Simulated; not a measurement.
Job for Al(Cl)2(Me)(OH2) (CH5AlCl2O), SMILES O.[CH3][Al]([Cl])[Cl] (of its parts, which are bonded in the computed structure), neutral, multiplicity 1, PBE-D3(BJ)/def2-SVP.

Input:
```yaml
crystal:
  periodic: [false, false, false]
  atoms:
    - {symbol: Al, position_ang: [0.08056453, -0.37006822, -0.00000000]}
    - {symbol: Cl, position_ang: [0.43136458, 0.74658004, -1.79249411]}
    - {symbol: Cl, position_ang: [0.43136458, 0.74658003, 1.79249411]}
    - {symbol: C, position_ang: [0.36089194, -2.28443807, -0.00000001]}
    - {symbol: H, position_ang: [-0.07751608, -2.76104520, -0.89249799]}
    - {symbol: H, position_ang: [-0.07751608, -2.76104521, 0.89249797]}
    - {symbol: H, position_ang: [1.43856379, -2.51979235, -0.00000000]}
    - {symbol: O, position_ang: [-1.87844643, 0.00801963, 0.00000000]}
    - {symbol: H, position_ang: [-2.06752323, 0.55575990, 0.78095471]}
    - {symbol: H, position_ang: [-2.06752323, 0.55575991, -0.78095471]}
basis:
  gaussian:
    orbitals: def2-SVP
hamiltonian:
  xc: pbe
  dispersion: d3bj
relax: {f_tol: 0.002, max_steps: 200}
```

Log of the run:

```
Functional definition: PBE
integrals: 0.06 GiB planned
1174 factors; their error is unknown
mean field: 0.29 GiB planned
mean field evaluation 1: about -34771.7046 eV, gradient 7.1e1 eV
mean field evaluation 2: about -34752.4769 eV, gradient 1.1e2 eV
mean field evaluation 4: about -34782.7222 eV, gradient 6.8e0 eV
mean field evaluation 8: about -34782.8315 eV, gradient 1.6e-1 eV
mean field evaluation 16: about -34782.7739 eV, gradient 6.1e-5 eV
mean field -34782.77388828 eV, -1278.2433637833 hartree, gradient 6.0e-5 eV, S^2 0.000000; 0 other end points of the search recorded, 0 dependent functions left out
the calculation of the forces begins
reference -34782.77392516 eV, -1278.2433651386 hartree; 33, 33 occupied and 74, 74 virtual orbitals, 1174 factors
relax step   1: F+E_penalty+E_count = -34783.01530734 eV  Δ(F+E_penalty+E_count) = +0.000e0 eV  max|allowed force component| = 6.111e-1 eV/Å  Δτ_max = 0.0000 Å  (27 SCF iters, accepted)
these checks for a lower state are left out or cut short: starts, cluster_reference, orbital_swaps, neighbouring_geometries, increment
integrals: 0.06 GiB planned
1174 factors; their error is unknown
mean field: 0.29 GiB planned
mean field -34782.79096323 eV, -1278.2439912762 hartree, gradient 2.0e-5 eV, S^2 0.000000; 0 other end points of the search recorded, 0 dependent functions left out
the calculation of the forces begins
reference -34782.79100020 eV, -1278.2439926348 hartree; 33, 33 occupied and 74, 74 virtual orbitals, 1174 factors
relax step   2: F+E_penalty+E_count = -34783.03110519 eV  Δ(F+E_penalty+E_count) = -1.580e-2 eV  max|allowed force component| = 2.234e-1 eV/Å  Δτ_max = 0.0183 Å  (28 SCF iters, accepted)
these checks for a lower state are left out or cut short: starts, cluster_reference, orbital_swaps, neighbouring_geometries, increment
integrals: 0.06 GiB planned
1174 factors; their error is unknown
mean field: 0.29 GiB planned
mean field evaluation 32: about -34782.7958 eV, gradient 1.5e-5 eV
mean field -34782.79584807 eV, -1278.2441707908 hartree, gradient 1.5e-5 eV, S^2 0.000000; 0 other end points of the search recorded, 0 dependent functions left out
the calculation of the forces begins
reference -34782.79588515 eV, -1278.2441721535 hartree; 33, 33 occupied and 74, 74 virtual orbitals, 1174 factors
relax step   3: F+E_penalty+E_count = -34783.03570830 eV  Δ(F+E_penalty+E_count) = -4.603e-3 eV  max|allowed force component| = 9.187e-2 eV/Å  Δτ_max = 0.0268 Å  (30 SCF iters, accepted)
these checks for a lower state are left out or cut short: starts, cluster_reference, orbital_swaps, neighbouring_geometries, increment
integrals: 0.06 GiB planned
1174 factors; their error is unknown
mean field: 0.29 GiB planned
mean field -34782.79718960 eV, -1278.2442200910 hartree, gradient 1.5e-5 eV, S^2 0.000000; 0 other end points of the search recorded, 0 dependent functions left out
the calculation of the forces begins
reference -34782.79722673 eV, -1278.2442214554 hartree; 33, 33 occupied and 74, 74 virtual orbitals, 1174 factors
relax step   4: F+E_penalty+E_count = -34783.03731353 eV  Δ(F+E_penalty+E_count) = -1.605e-3 eV  max|allowed force component| = 7.214e-2 eV/Å  Δτ_max = 0.0216 Å  (29 SCF iters, accepted)
these checks for a lower state are left out or cut short: starts, cluster_reference, orbital_swaps, neighbouring_geometries, increment
integrals: 0.06 GiB planned
1174 factors; their error is unknown
mean field: 0.29 GiB planned
mean field -34782.79720176 eV, -1278.2442205379 hartree, gradient 2.2e-5 eV, S^2 0.000000; 0 other end points of the search recorded, 0 dependent functions left out
the calculation of the forces begins
reference -34782.79723889 eV, -1278.2442219026 hartree; 33, 33 occupied and 74, 74 virtual orbitals, 1174 factors
relax step   5: F+E_penalty+E_count = -34783.03768747 eV  Δ(F+E_penalty+E_count) = -3.739e-4 eV  max|allowed force component| = 1.932e-2 eV/Å  Δτ_max = 0.0111 Å  (28 SCF iters, accepted)
these checks for a lower state are left out or cut short: starts, cluster_reference, orbital_swaps, neighbouring_geometries, increment
integrals: 0.06 GiB planned
1174 factors; their error is unknown
mean field: 0.29 GiB planned
mean field -34782.79723810 eV, -1278.2442218735 hartree, gradient 1.5e-5 eV, S^2 0.000000; 0 other end points of the search recorded, 0 dependent functions left out
the calculation of the forces begins
reference -34782.79727524 eV, -1278.2442232384 hartree; 33, 33 occupied and 74, 74 virtual orbitals, 1174 factors
relax step   6: F+E_penalty+E_count = -34783.03771707 eV  Δ(F+E_penalty+E_count) = -2.961e-5 eV  max|allowed force component| = 1.443e-2 eV/Å  Δτ_max = 0.0037 Å  (22 SCF iters, accepted)
these checks for a lower state are left out or cut short: starts, cluster_reference, orbital_swaps, neighbouring_geometries, increment
integrals: 0.06 GiB planned
1174 factors; their error is unknown
mean field: 0.29 GiB planned
mean field -34782.79725512 eV, -1278.2442224988 hartree, gradient 8.4e-5 eV, S^2 0.000000; 0 other end points of the search recorded, 0 dependent functions left out
the calculation of the forces begins
reference -34782.79729225 eV, -1278.2442238634 hartree; 33, 33 occupied and 74, 74 virtual orbitals, 1174 factors
relax step   7: F+E_penalty+E_count = -34783.03773622 eV  Δ(F+E_penalty+E_count) = -1.915e-5 eV  max|allowed force component| = 4.809e-3 eV/Å  Δτ_max = 0.0021 Å  (19 SCF iters, accepted)
these checks for a lower state are left out or cut short: starts, cluster_reference, orbital_swaps, neighbouring_geometries, increment
integrals: 0.06 GiB planned
1174 factors; their error is unknown
mean field: 0.29 GiB planned
mean field evaluation 64: about -34782.7973 eV, gradient 3.9e-2 eV
mean field -34782.79726280 eV, -1278.2442227811 hartree, gradient 5.2e-5 eV, S^2 0.000000; 0 other end points of the search recorded, 0 dependent functions left out
the calculation of the forces begins
reference -34782.79729994 eV, -1278.2442241458 hartree; 33, 33 occupied and 74, 74 virtual orbitals, 1174 factors
relax step   8: F+E_penalty+E_count = -34783.03773786 eV  Δ(F+E_penalty+E_count) = -1.635e-6 eV  max|allowed force component| = 5.994e-4 eV/Å  Δτ_max = 0.0009 Å  (18 SCF iters, accepted)
integrals: 0.06 GiB planned
1174 factors; their error is unknown
mean field: 0.29 GiB planned
mean field -34782.79726280 eV, -1278.2442227811 hartree, gradient 5.2e-5 eV, S^2 0.000000; 1 other end points of the search recorded, 0 dependent functions left out
the calculation of the forces begins
reference -34782.79729994 eV, -1278.2442241458 hartree; 33, 33 occupied and 74, 74 virtual orbitals, 1174 factors
Total energy: -34783.03777499 eV, -1278.2530614412 hartree
Atom 0 at     0.058091    -0.384991     0.000000 Å, force    -0.000316     0.000330     0.000000 eV/Å
Atom 1 at     0.380567     0.754514    -1.810033 Å, force    -0.000037    -0.000240     0.000162 eV/Å
Atom 2 at     0.380567     0.754513     1.810033 Å, force    -0.000037    -0.000240    -0.000162 eV/Å
Atom 3 at     0.369749    -2.303791    -0.000000 Å, force     0.000166     0.000599    -0.000000 eV/Å
Atom 4 at    -0.064526    -2.787336    -0.899159 Å, force     0.000006    -0.000040    -0.000018 eV/Å
Atom 5 at    -0.064526    -2.787336     0.899159 Å, force     0.000006    -0.000040     0.000018 eV/Å
Atom 6 at     1.458082    -2.521529     0.000000 Å, force    -0.000143    -0.000227     0.000000 eV/Å
Atom 7 at    -1.916989     0.005107     0.000000 Å, force     0.000370    -0.000130     0.000000 eV/Å
Atom 8 at    -2.013395     0.593579     0.784303 Å, force    -0.000007    -0.000006    -0.000347 eV/Å
Atom 9 at    -2.013395     0.593579    -0.784303 Å, force    -0.000007    -0.000006     0.000347 eV/Å
Dipole moment:    -0.719289    -0.027635     0.000000 e Å
```

Self-consistency was reached.
